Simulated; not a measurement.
A nudged elastic band was laid between two geometries of CH₅BrClGeN (10 atoms, charge 0, multiplicity 1).

Computed with RKS PBE-D4/def2-SVP.

```yaml
movable_images: 7
climbing_image: yes
spring: 5.0 eV/Å²
optimiser: quadratic models (default)
start_path: through a guess of the saddle point
force_threshold: 0.05 eV/Å
iteration_limit: 60
end_points: relaxed
```

Image 0:

```xyz
10
Properties=species:S:1:pos:R:3
N -0.109 0.787 1.305
C -0.679 0.470 0.014
Ge 0.365 -0.965 -0.850
Cl 0.193 -2.828 0.257
Br 2.595 -0.270 -0.779
H 0.830 1.192 1.196
H -0.683 1.475 1.805
H -1.704 0.056 0.134
H -0.747 1.295 -0.745
H 0.023 -1.264 -2.334
```

Image 8:

```xyz
10
Properties=species:S:1:pos:R:3
N -0.269 1.018 1.227
C -0.713 0.648 -0.092
Ge 0.322 -0.886 -0.866
Cl 0.174 -2.454 0.661
Br 2.554 -0.179 -0.894
H 0.719 1.305 1.214
H -0.335 0.219 1.871
H -1.780 0.340 -0.079
H -0.618 1.498 -0.799
H 0.029 -1.561 -2.240
```

(1) Which bonds break or form, and what moves?

(2) Give the energies along the band, and the barrier.

(3) What is the geometry of the highest image?

(4) What are the harmonic wavenumbers there?

The band took 11 iterations and about 10 core-minutes.

Answers

(1) No bond is made or broken. The height of N1 over the plane of its neighbours goes from 0.37 to -0.38 Å.

(2) The run converged. The highest image is number 4 of 0 to 8, 0.094 eV above the first end and 0.252 eV above the last; the last end lies 0.158 eV below the first. A vibrational analysis at the climbing image gives one clearly imaginary mode, 530i cm⁻¹: a first-order saddle point.

| image | path coordinate (Å) | energy (eV) | height of N1 over the plane of its neighbours (Å) |
| --- | --- | --- | --- |
| 0 | 0.00 | 0.000 | 0.37 |
| 1 | 0.23 | 0.006 | 0.37 |
| 2 | 0.46 | 0.024 | 0.35 |
| 3 | 0.70 | 0.053 | 0.29 |
| 4 | 0.93 | 0.094 | 0.09 |
| 5 | 1.23 | -0.034 | -0.22 |
| 6 | 1.53 | -0.128 | -0.35 |
| 7 | 1.84 | -0.153 | -0.38 |
| 8 | 2.14 | -0.158 | -0.38 |

(3) 
```xyz
10
Properties=species:S:1:pos:R:3:forces:R:3
N -0.094 0.921 1.204 0.00 0.00 0.00
C -0.653 0.565 -0.050 -0.01 -0.01 -0.02
Ge 0.339 -0.967 -0.891 0.00 0.00 0.00
Cl 0.106 -2.724 0.388 0.00 0.00 0.00
Br 2.597 -0.344 -0.840 0.00 0.00 0.00
H 0.763 1.464 1.240 0.00 0.00 0.00
H -0.648 0.863 2.052 0.00 0.00 0.00
H -1.698 0.214 0.067 0.00 0.00 0.00
H -0.669 1.381 -0.813 0.01 0.00 0.01
H 0.040 -1.424 -2.353 0.00 0.00 0.00
```

(4) 530i, 48, 88, 118, 130, 198, 282, 312, 400, 502, 640, 658, 732, 992, 1154, 1201, 1278, 1385, 1540, 2014, 2907, 3041, 3562, 3689 cm⁻¹.

Time of the run: 4.9 min on 2 threads of Arm Neoverse V1 (shared host), peak memory 0.2 GiB.
